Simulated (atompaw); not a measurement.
**Plane-wave convergence, PAW (atompaw) potential for cadmium**

- Element: Cd
- Generator: atompaw 4.2.0.5
- Type: PAW
- Functional: LDA (PW92)
- Relativity: scalar-relativistic
- Frozen core: [Kr]
- Valence charge: 12
- Reference configuration: 4d10 5s0 5p0 (charge +2)
- Partial waves: 5s (bound, empty): rc 2.10 bohr; 5s channel at 0.6 Ry: rc 2.10 bohr; 5p (bound, empty): rc 2.05 bohr; 5p channel at 0.6 Ry: rc 2.10 bohr; 4d (bound): rc 1.35 bohr; 4d channel at 1.7 Ry: rc 2.10 bohr
- Local potential: troulliermartins scheme with l = 3 at -0.5 Ry, radius 1.65 bohr
- Core correction: smooth core density matched at 1.25 bohr
- Augmentation charge: sinc compensation charge, radius 1.55 bohr; PAW radius 2.10 bohr; waves and projectors: custom polynom2 7 10 vanderbiltortho

The pseudo-atom Hamiltonian at the reference potential is diagonalised in spherical Bessel functions j_l(qr) that vanish at 20 bohr, with q² up to the cutoff. All-electron valence levels (Ry): 5s -1.5914, 5p -1.0819, 4d -2.2572.

Q: How do the lowest levels (Ry) of each channel move with the cutoff, and are there ghosts?

A:

```csv
cutoff (Ry),s #1,s #2,p #1,p #2,p #3,d #1,d #2,f #1,f #2,Σ f·Δε (mRy)
8,-6.1429,-1.5709,-1.1723,-0.4459,-0.2407,-0.5710,-0.2789,-0.2743,-0.1578,16853.5
18,-41.8685,-1.5912,-7.9381,-1.0813,-0.4234,-1.9118,-0.5066,-0.2752,-0.1591,3445.2
35,-42.8309,-1.5914,-8.6854,-1.0819,-0.4234,-2.2314,-0.5123,-0.2759,-0.1599,249.6
55,-44.9104,-1.5914,-8.6950,-1.0819,-0.4234,-2.2426,-0.5130,-0.2762,-0.1603,137.0
90,-45.0054,-1.5914,-8.6953,-1.0819,-0.4235,-2.2457,-0.5130,-0.2763,-0.1604,106.6
140,-45.0096,-1.5914,-8.6956,-1.0819,-0.4235,-2.2473,-0.5131,-0.2763,-0.1604,89.8
230,-45.0106,-1.5914,-8.6957,-1.0819,-0.4235,-2.2530,-0.5133,-0.2763,-0.1604,33.5
400,-45.0111,-1.5914,-8.6957,-1.0819,-0.4235,-2.2563,-0.5134,-0.2763,-0.1604,0.0
```

Result: ghost states, extra bound levels that the all-electron valence spectrum of the same l lacks: s at -612.4 eV, p at -118.3 eV (a true bound ghost makes a file unfit for plane-wave use); 10 mRy is reached at over 300 Ry and 1 mRy at over 300 Ry.

Timing: the atompaw run behind this needed 2.5 s of wall time on one thread (processor not recorded).
